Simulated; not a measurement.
A nudged elastic band was laid between two geometries of CH$_{5}$ClFGa (9 atoms, charge 0, multiplicity 1).

All numbers below come from an electronic-structure code, RKS PBE-D4/def2-SVP.

* movable images: 7
* climbing image: yes
* spring: 5.0 eV/Å²
* optimiser: quadratic models (default)
* start path: through a guess of the saddle point
* force threshold: 0.05 eV/Å
* iteration limit: 60
* end points: relaxed

Initial state:

```xyz
9
Properties=species:S:1:pos:R:3
Ga 0.029 -0.026 -0.053
Cl -0.171 0.173 2.220
H 1.515 0.223 -0.489
C -1.723 0.015 -0.931
H -2.360 -0.801 -0.536
H -2.218 0.982 -0.711
H -1.631 -0.097 -2.029
F 0.173 -2.112 0.672
H 0.070 -1.669 1.546
```

Final state:

```xyz
9
Properties=species:S:1:pos:R:3
Ga 0.009 0.002 -0.013
Cl -0.215 0.046 2.265
H 1.478 0.361 -0.428
C -1.729 0.022 -0.917
H -2.461 -0.580 -0.345
H -2.103 1.065 -0.974
H -1.648 -0.376 -1.948
F 0.242 -2.117 0.575
H 0.111 -1.735 1.474
```

**Question.** What changes between the two ends?

**Answer.** No bond is made or broken.

**Question.** Give the energies along the band, and the barrier.

**Answer.** The run converged. The highest image is number 0 of 0 to 8, 0.0 kJ/mol above the first end and 0.2 kJ/mol above the last; the last end lies 0.2 kJ/mol below the first. The highest image is an end point: on this band no image between the ends rises above it.

| image | path coordinate (Å) | energy (kJ/mol) |
| --- | --- | --- |
| 0 | 0.00 | 0.0 |
| 1 | 0.04 | 0.0 |
| 2 | 0.12 | -0.1 |
| 3 | 0.20 | -0.1 |
| 4 | 0.28 | -0.1 |
| 5 | 0.36 | -0.2 |
| 6 | 0.44 | -0.2 |
| 7 | 0.52 | -0.2 |
| 8 | 0.60 | -0.2 |

The band took 22 iterations and about 9 core-minutes.

Run time: 4.5 min on 2 threads of Arm Neoverse V1, on a shared host, peak memory 0.15 GiB.
